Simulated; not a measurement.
A nudged elastic band was laid between two geometries of H₆N₂OSi (10 atoms, charge 0, multiplicity 1).

Level of theory: UKS PBE-D4/def2-SVP.

```json
{
  "movable images": "5",
  "climbing image": "yes",
  "spring": "5.0 eV/Å²",
  "optimiser": "quadratic models (default)",
  "start path": "through a guess of the saddle point",
  "force threshold": "0.03 eV/Å",
  "iteration limit": "60",
  "end points": "relaxed"
}
```

First end point:

```xyz
10
Properties=species:S:1:pos:R:3
Si 0.081 -0.176 -0.306
H 0.924 -1.190 -1.049
O -0.710 0.748 -1.479
H -0.214 0.806 -2.313
N 1.214 0.584 0.761
N -1.228 -0.687 0.694
H 0.913 1.355 1.363
H 2.192 0.687 0.485
H -2.124 -0.943 0.278
H -1.048 -1.183 1.567
```

Last end point:

```xyz
10
Properties=species:S:1:pos:R:3
Si -0.177 0.268 0.195
H 0.696 -0.812 -3.852
O -0.261 0.518 -1.333
H 0.441 -0.454 -3.215
N 1.067 0.816 1.221
N -1.320 -0.594 1.120
H 1.130 0.666 2.228
H 1.846 1.356 0.841
H -2.141 -1.001 0.671
H -1.281 -0.762 2.125
```

Problem. Which bonds break or form, and what moves?

Solution. Bonds broken: Si1–H2, O3–H4. Bonds formed: H2–H4. H6N2OSi becomes H2 + H4N2OSi.

Problem. What energy profile does the band end with?

Solution. The run converged. The highest image is number 3 of 0 to 6, 204.4 kJ/mol above the first end and 59.1 kJ/mol above the last; the last end lies 145.3 kJ/mol above the first. Neighbouring images differ by up to 1.8 eV, so the band resolves the path poorly. A vibrational analysis at the climbing image gives one clearly imaginary mode, 1156i cm⁻¹: a first-order saddle point. The orbitals stay closed-shell, which can raise the energy where a bond breaks towards radicals; this wasn't checked here.

| image | path coordinate (Å) | energy (kJ/mol) | Si1–H2 (Å) | O3–H4 (Å) | H2–H4 (Å) |
| --- | --- | --- | --- | --- | --- |
| 0 | 0.00 | 0.0 | 1.51 | 0.97 | 2.62 |
| 1 | 0.88 | 11.7 | 1.51 | 0.97 | 2.42 |
| 2 | 1.77 | 32.9 | 1.53 | 0.98 | 1.99 |
| 3 | 2.65 | 204.4 | 1.89 | 1.43 | 0.98 |
| 4 | 3.88 | 148.5 | 3.08 | 2.36 | 0.77 |
| 5 | 5.11 | 146.2 | 3.74 | 2.29 | 0.77 |
| 6 | 6.33 | 145.3 | 4.28 | 2.23 | 0.77 |

Problem. What is the geometry of the highest image?

Solution. 
```xyz
10
Properties=species:S:1:pos:R:3
Si -0.154 0.265 -0.253
H 0.607 -0.938 -1.491
O -0.562 1.028 -1.595
H 0.163 -0.164 -1.902
N 1.129 0.776 0.744
N -1.238 -0.682 0.655
H 1.418 0.324 1.613
H 1.840 1.404 0.368
H -2.097 -1.042 0.238
H -1.106 -0.971 1.623
```

The band took 22 iterations and of the order of 5 core-minutes.

Run time: 2.6 min on 2 threads of Intel(R) Xeon(R) Platinum 8488C (Sapphire Rapids), with other jobs on the host, peak memory 0.17 GiB.
